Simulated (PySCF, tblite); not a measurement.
Compound: C₇H₁₅PSi.
Cartesian coordinates in Å at the GFN2-xTB level; atoms count from 1:
```xyz
24
C7H15PSi angstrom
C      0.758    2.221    1.938
C      0.621    1.537    0.958
P      0.464    0.691   -0.584
C      1.659   -0.678   -0.216
Si     3.435   -0.031   -0.453
C     -1.222   -0.128   -0.265
C     -1.284   -0.931    1.030
C     -1.519   -1.027   -1.465
C     -2.234    1.017   -0.219
H      0.871    2.782    2.820
H      1.468   -1.486   -0.924
H      1.507   -1.059    0.795
H      3.676    1.100    0.444
H      3.600    0.381   -1.848
H      4.363   -1.124   -0.143
H     -0.965   -0.325    1.877
H     -0.655   -1.818    0.976
H     -2.308   -1.258    1.210
H     -0.811   -1.852   -1.521
H     -1.457   -0.458   -2.392
H     -2.521   -1.447   -1.387
H     -3.249    0.629   -0.140
H     -2.043    1.662    0.638
H     -2.166    1.622   -1.123
```

Jobs on this species (24 atoms, 86 electrons) with PySCF (density fitting) and tblite. Hardware of each: one thread of an Intel Xeon Platinum 8259CL at 2.50 GHz (shared host). Other jobs ran on the host; a repeat could differ by tens of per cent or more.

```json
{"level and settings": "PBE0/pcSseg-1", "work": "shieldings, charges and field gradients, density and orbital grids written", "basis functions": "242", "SCF cycles": "?", "wall time": "?"}
{"level and settings": "GFN2-xTB", "work": "Hessian by finite differences", "basis functions": "–", "SCF cycles": "–", "wall time": "–"}
{"level and settings": "GFN2-xTB", "work": "L-BFGS relaxation", "basis functions": "–", "SCF cycles": "–", "wall time": "–"}
```

Task: Fill in the missing figures.

Result: 
- PBE0/pcSseg-1; shieldings, charges and field gradients, density and orbital grids written: 2.0 min, 14 SCF cycles
